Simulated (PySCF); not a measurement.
Caution: the unrestricted state is spin-contaminated.  The multiplicity is imposed and other spin states were not computed.

[Ru(Cl)3] (charge 0, multiplicity 2)

All values below come from PySCF with TPSSh-D3(BJ)/def2-TZVP // BP86-D3(BJ)/def2-SVP.

The highest occupied spin orbital is -6.94 eV and the dipole moment comes out as 0.57 D. The charge on the central atom (Mulliken) comes out as 0.87 e and the spin population on the central atom (Mulliken) is 1.08. The total energy is -1475.6392 Ha and the cost is roughly 12 core-minutes.

Bonds (Å): Ru1–Cl2 2.212, Ru1–Cl3 2.214, Ru1–Cl4 2.194. Angles (°): Cl2–Ru1–Cl3 140.0, Cl2–Ru1–Cl4 111.3, Cl3–Ru1–Cl4 108.5.
Charge 0, spin multiplicity 2.
